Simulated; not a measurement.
Problem. Method: Dirac Kohn-Sham, PBE, spin-unpolarised, spherical densities, finite nucleus; open shells fill j = l - 1/2 first; Fermi nuclear charge, rms radius of each element as measured or else 0.836 A^(1/3) + 0.57 fm; computed with a radial shooting solver on a logarithmic mesh with Libxc functionals. Each species is in its NIST ground configuration. Rank Cs+, Li+, Rb+, K+, Fr+ by Delta-SCF ionisation energy (eV), largest first.

Solution. Li+ 79.266, K+ 31.834, Rb+ 27.289, Cs+ 23.089, Fr+ 20.684.

Cost: 10 timed runs behind this took 0.02 to 0.18 s of wall time each (median 0.09 s), on one thread (processor not recorded).
